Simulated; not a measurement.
Values are calculated unless marked as measured or tabulated.
Cf3+, configuration [Rn] 5f9.

Code: a radial shooting solver on a logarithmic mesh with Libxc functionals. Model: scalar-relativistic Kohn-Sham, PBE, spin-polarised, spherical densities, finite nucleus; open shells are filled with parallel spins first (spin-orbit coupling, left out, can overturn this in heavy ions); Fermi nuclear charge, rms radius 5.84 fm (estimated from 0.836 A^(1/3) + 0.57 fm).

Energy parts (eV):
part                       energy
total                  -895566.41
kinetic                1082546.34
electron-nucleus      -2291329.48
Hartree                 327613.69
exchange-correlation    -14396.97

Orbitals (lengths in bohr, moments of r in powers of bohr; r(max) is where P^2 peaks; r(90%) holds 90 % of the orbital's charge):
| orbital | occ. | eigenvalue (eV) | r(90%) | <1/r> | r(max) |
|---|---|---|---|---|---|
| 1s up | 1 | -135515.7 | 0.0231 | 138.0 | 0.007212 |
| 1s down | 1 | -135515.7 | 0.0231 | 138.0 | 0.007212 |
| 2s up | 1 | -25997.32 | 0.0815 | 32.58 | 0.04370 |
| 2s down | 1 | -25997.30 | 0.0815 | 32.58 | 0.04370 |
| 2p up | 3 | -21097.60 | 0.0809 | 26.21 | 0.03806 |
| 2p down | 3 | -21097.57 | 0.0809 | 26.21 | 0.03806 |
| 3s up | 1 | -6717.332 | 0.198 | 11.93 | 0.1242 |
| 3s down | 1 | -6716.660 | 0.198 | 11.94 | 0.1242 |
| 3p up | 3 | -5376.719 | 0.210 | 10.16 | 0.1286 |
| 3p down | 3 | -5376.007 | 0.210 | 10.17 | 0.1286 |
| 3d up | 5 | -4322.674 | 0.198 | 9.355 | 0.1055 |
| 3d down | 5 | -4322.114 | 0.198 | 9.355 | 0.1055 |
| 4s up | 1 | -1794.559 | 0.413 | 5.229 | 0.2757 |
| 4s down | 1 | -1794.135 | 0.413 | 5.228 | 0.2758 |
| 4p up | 3 | -1357.604 | 0.453 | 4.521 | 0.2978 |
| 4p down | 3 | -1357.255 | 0.453 | 4.520 | 0.2978 |
| 4d up | 5 | -956.3218 | 0.479 | 4.080 | 0.3003 |
| 4d down | 5 | -955.9308 | 0.479 | 4.080 | 0.3003 |
| 4f up | 7 | -545.4710 | 0.485 | 3.742 | 0.2576 |
| 4f down | 7 | -544.8353 | 0.485 | 3.742 | 0.2577 |
| 5s up | 1 | -432.2078 | 0.831 | 2.405 | 0.5639 |
| 5s down | 1 | -430.1599 | 0.829 | 2.411 | 0.5632 |
| 5p up | 3 | -293.3128 | 0.947 | 2.053 | 0.6300 |
| 5p down | 3 | -290.6783 | 0.945 | 2.059 | 0.6289 |
| 5d up | 5 | -157.5823 | 1.12 | 1.722 | 0.7040 |
| 5d down | 5 | -154.4898 | 1.12 | 1.727 | 0.7023 |
| 5f up | 7 | -34.1407 | 1.76 | 1.185 | 0.8647 |
| 5f down | 2 | -31.1345 | 1.82 | 1.170 | 0.8638 |
| 6s up | 1 | -85.7241 | 1.82 | 1.033 | 1.180 |
| 6s down | 1 | -82.9894 | 1.84 | 1.024 | 1.184 |
| 6p up | 3 | -52.2666 | 2.28 | 0.8134 | 1.420 |
| 6p down | 3 | -50.3144 | 2.32 | 0.8002 | 1.432 |

The highest occupied level is 5f down at -31.134 eV. Spin moment in Bohr magnetons: 5. The density falls to 0.001 e/bohr^3 at r = 3.37 bohr. The spin density at the nucleus is -16.04 e/bohr^3 (1s 0.04, 2s -2.95, 3s -21.96, 4s 20.88, 5s -76.13, 6s 64.07). The electron density at the nucleus is 1.149e+07 e/bohr^3 (large components only).

Cost: the run behind this took 0.56 s of wall time on one thread (processor not recorded).
